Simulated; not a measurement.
The numbers below are computed, except where a source is named.
Orbital eigenvalues (eV) of the americium ion Am+, [Rn] 5f7 7s1, at several levels of relativity; Dirac values are averaged over j with weights 2j + 1. Spin-unpolarised spherical Kohn-Sham, PBE, point nucleus unless stated (finite: rms radius 5.9048 fm), a radial shooting solver on a logarithmic mesh with Libxc functionals. A level marked "c x" has the speed of light scaled by that factor and shares open shells by 2j + 1; other Dirac levels either fill j = l - 1/2 first or share by 2j + 1.

[
 {"shell": "4p", "non-rel.": "-1089.6", "scalar-rel.": "-1196.5", "Dirac, 2j+1 shares": "-1217.5", "Dirac, 2j+1 shares, finite nucleus": "-1217.5", "change of magnitude, last against first (%)": "+11.74"},
 {"shell": "4d", "non-rel.": "-836.69", "scalar-rel.": "-829.52", "Dirac, 2j+1 shares": "-826.16", "Dirac, 2j+1 shares, finite nucleus": "-826.29", "change of magnitude, last against first (%)": "-1.24"},
 {"shell": "4f", "non-rel.": "-485.00", "scalar-rel.": "-446.91", "Dirac, 2j+1 shares": "-444.52", "Dirac, 2j+1 shares, finite nucleus": "-444.62", "change of magnitude, last against first (%)": "-8.33"},
 {"shell": "5s", "non-rel.": "-268.96", "scalar-rel.": "-359.41", "Dirac, 2j+1 shares": "-357.65", "Dirac, 2j+1 shares, finite nucleus": "-356.88", "change of magnitude, last against first (%)": "+32.69"},
 {"shell": "5p", "non-rel.": "-215.49", "scalar-rel.": "-239.01", "Dirac, 2j+1 shares": "-244.39", "Dirac, 2j+1 shares, finite nucleus": "-244.40", "change of magnitude, last against first (%)": "+13.42"},
 {"shell": "5d", "non-rel.": "-121.56", "scalar-rel.": "-117.42", "Dirac, 2j+1 shares": "-116.85", "Dirac, 2j+1 shares, finite nucleus": "-116.88", "change of magnitude, last against first (%)": "-3.85"},
 {"shell": "6s", "non-rel.": "-41.461", "scalar-rel.": "-57.161", "Dirac, 2j+1 shares": "-56.878", "Dirac, 2j+1 shares, finite nucleus": "-56.732", "change of magnitude, last against first (%)": "+36.83"},
 {"shell": "6p", "non-rel.": "-27.028", "scalar-rel.": "-29.197", "Dirac, 2j+1 shares": "-30.219", "Dirac, 2j+1 shares, finite nucleus": "-30.225", "change of magnitude, last against first (%)": "+11.83"},
 {"shell": "5f", "non-rel.": "-14.934", "scalar-rel.": "-8.8057", "Dirac, 2j+1 shares": "-8.6827", "Dirac, 2j+1 shares, finite nucleus": "-8.6979", "change of magnitude, last against first (%)": "-41.76"},
 {"shell": "6d (empty)", "non-rel.": "-7.8258", "scalar-rel.": "-6.7284", "Dirac, 2j+1 shares": "-6.7547", "Dirac, 2j+1 shares, finite nucleus": "-6.7598", "change of magnitude, last against first (%)": "-13.62"},
 {"shell": "7s", "non-rel.": "-7.5982", "scalar-rel.": "-9.0338", "Dirac, 2j+1 shares": "-9.0451", "Dirac, 2j+1 shares, finite nucleus": "-9.0309", "change of magnitude, last against first (%)": "+18.86"},
 {"shell": "7p (empty)", "non-rel.": "-5.1560", "scalar-rel.": "-5.0827", "Dirac, 2j+1 shares": "-5.1838", "Dirac, 2j+1 shares, finite nucleus": "-5.1866", "change of magnitude, last against first (%)": "+0.59"}
]

Time and hardware: 4 timed runs behind this took 0.17 to 0.47 s of wall time each, on one thread (processor not recorded).
